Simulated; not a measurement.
Pu80+, configuration [Ne] 3s2 3p2. All-electron calculation, Dirac Kohn-Sham, PBE, spin-unpolarised, spherical densities, point nucleus; open shells fill j = l - 1/2 first. Program: a radial shooting solver on a logarithmic mesh with Libxc functionals.

Normalised radial functions P(r) = r R(r) (large component), r in bohr:

r,2p3/2,3p3/2
0.0006627,0.0111,0.0067
0.0008225,0.0166,0.0099
0.001013,0.0243,0.0145
0.001257,0.0360,0.0215
0.00156,0.0533,0.0318
0.001936,0.0785,0.0469
0.002403,0.1153,0.0688
0.002958,0.1661,0.0991
0.003672,0.2412,0.1436
0.004557,0.3473,0.2064
0.005656,0.4954,0.2936
0.007019,0.6982,0.4121
0.008642,0.9579,0.5623
0.01073,1.3065,0.7605
0.01331,1.7421,1.0016
0.01652,2.2587,1.2743
0.02034,2.8076,1.5396
0.02525,3.3759,1.7648
0.03133,3.8528,1.8557
0.03889,4.1230,1.7060
0.04826,4.0752,1.2158
0.05942,3.6742,0.3850
0.07375,2.9321,-0.7628
0.09153,2.0176,-1.9435
0.1136,1.1560,-2.7758
0.141,0.5278,-2.9364
0.1736,0.1902,-2.4244
0.2154,0.0469,-1.5208
0.2674,0.0075,-0.6989
0.3318,0.0007,-0.2215
0.4118,0.0000,-0.0447

2p3/2: eigenvalue -25358 eV, 0 radial nodes, <r> = 0.0538 bohr, 90 % of the charge inside 0.0872 bohr. 3p3/2 (empty): eigenvalue -10826.3 eV, 1 radial node at r = 0.0642 bohr, <r> = 0.139 bohr, 90 % of the charge inside 0.207 bohr.

Run time: the run behind this took 0.1 s of wall time on one thread of Arm Neoverse N1. The host was shared, so the time is rough.
